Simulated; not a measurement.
Minus the highest occupied eigenvalue as an estimate of the ionisation energy, Rn60+ to Rn79+. The LB94 potential has the -1/r tail that LDA and GGA lack but no energy functional. All-electron calculation, Dirac Kohn-Sham, LB94 model potential, spin-unpolarised, spherical densities, finite nucleus; open shells fill j = l - 1/2 first; Fermi nuclear charge, rms radius 5.6915 fm. Program: a radial shooting solver on a logarithmic mesh with Libxc functionals.

species	configuration	HOMO	-e(HOMO) (eV)	<r> (bohr)	IE, NIST (eV)	kind
Rn60+	[Ar] 3d8	3d5/2	6459.8	0.146	6476	theory
Rn61+	[Ar] 3d7	3d5/2	6619.5	0.145	6646	theory
Rn62+	[Ar] 3d6	3d5/2	6780.7	0.144	6807	theory
Rn63+	[Ar] 3d5	3d5/2	6943.3	0.143	6964	theory
Rn64+	[Ar] 3d4	3d3/2	7262.5	0.137	7283	theory
Rn65+	[Ar] 3d3	3d3/2	7433.0	0.136	7450	theory
Rn66+	[Ar] 3d2	3d3/2	7604.9	0.136	7630	theory
Rn67+	[Ar] 3d1	3d3/2	7778.2	0.135	7800	theory
Rn68+	[Ar]	3p3/2	8262.0	0.157	8260	theory
Rn69+	[Ne] 3s2 3p5	3p3/2	8412.4	0.157	8410	theory
Rn70+	[Ne] 3s2 3p4	3p3/2	8563.7	0.156	8570	theory
Rn71+	[Ne] 3s2 3p3	3p3/2	8716.0	0.155	8710	theory
Rn72+	[Ne] 3s2 3p2	3p1/2	9637.2	0.141	9610	theory
Rn73+	[Ne] 3s2 3p1	3p1/2	9805.6	0.140	9780	theory
Rn74+	[Ne] 3s2	3s1/2	10166.9	0.150	10120	theory
Rn75+	[Ne] 3s1	3s1/2	10325.1	0.149	10290	theory
Rn76+	[Ne]	2p3/2	21749	0.0592	21770	theory
Rn77+	[He] 2s2 2p5	2p3/2	22150	0.0589	22160	theory
Rn78+	[He] 2s2 2p4	2p3/2	22552	0.0586	22600	theory
Rn79+	[He] 2s2 2p3	2p3/2	22957	0.0583	22990	theory

Reference values: NIST Atomic Spectra Database (exp. = measured, semi-emp. = semi-empirical, theory = theoretical value adopted there). Spin polarisation and multiplet splitting are left out.

Beside tabulated values, note that spin-unpolarised runs miss the spin-polarisation part of the exchange energy of open shells.

Timing: 20 timed runs behind this took 0.05 to 0.13 s of wall time each (median 0.07 s), on one thread (processor not recorded).
